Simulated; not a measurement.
Db III, configuration [Rn] 5f13 6d2 7s2 (not the ground configuration).

Method: Dirac Kohn-Sham, PBE, spin-unpolarised, spherical densities, finite nucleus; open shells fill j = l - 1/2 first; Fermi nuclear charge, rms radius 5.96 fm (estimated from 0.836 A^(1/3) + 0.57 fm); computed with a radial shooting solver on a logarithmic mesh with Libxc functionals.

Energy parts (hartree):
total: -39717.6103
kinetic: 53122.7485
electron-nucleus: -106604.4039
Hartree: 14380.1786
exchange-correlation: -616.1336

Orbitals (lengths in bohr, moments of r in powers of bohr; r(90%) holds 90 % of the orbital's charge):
orbital  occ.  eigenvalue (hartree)  r(90%)      <r^2>       <r^4>
1s1/2       2             -5920.341  0.0208  0.0001759   9.346e-08
2s1/2       2             -1167.219  0.0729   0.002528  0.00001173
2p1/2       2             -1133.387  0.0621   0.001674   6.344e-06
2p3/2       4             -855.1463  0.0784   0.002825  0.00001576
3s1/2       2             -307.3685   0.177    0.01652   0.0004183
3p1/2       2             -291.2506   0.169    0.01457   0.0003433
3p3/2       4             -224.9803   0.199    0.02056   0.0006625
3d3/2       4             -199.7109   0.177    0.01516   0.0004048
3d5/2       6             -187.5141   0.185    0.01671   0.0004822
4s1/2       2             -84.95308   0.368    0.07477    0.007997
4p1/2       2             -77.27243   0.367    0.07317    0.007837
4p3/2       4             -58.89221   0.423    0.09801     0.01390
4d3/2       4             -46.85235   0.423    0.09430     0.01355
4d5/2       6             -43.69506   0.438     0.1016     0.01568
4f5/2       6             -27.84133   0.425    0.08957     0.01372
4f7/2       8             -26.93958   0.432    0.09287     0.01469
5s1/2       2             -21.06860   0.727     0.2980      0.1237
5p1/2       2             -17.78034   0.750     0.3136      0.1391
5p3/2       4             -12.80563   0.867     0.4194      0.2492
5d3/2       4              -7.99995   0.952     0.4916      0.3586
5d5/2       6              -7.27220   0.992     0.5325      0.4218
5f5/2       6              -1.82268    1.34     0.8936       1.463
5f7/2       7              -1.69553    1.38     0.9439       1.649
6s1/2       2              -3.91413    1.56      1.354       2.605
6p1/2       2              -2.84912    1.72      1.615       3.808
6p3/2       4              -1.96767    2.08      2.343       8.112
6d3/2       2              -0.81402    2.97      4.515       33.44
6d5/2       0              -0.74973    3.15      5.057       41.95
7s1/2       2              -0.81170    3.81      7.979       91.66

The highest occupied level is 7s1/2 at -22.087 eV. The density falls to 0.001 e/bohr^3 at r = 4.20 bohr.

Time and hardware: the calculation behind this took 0.23 s (wall time) on one thread (processor not recorded).
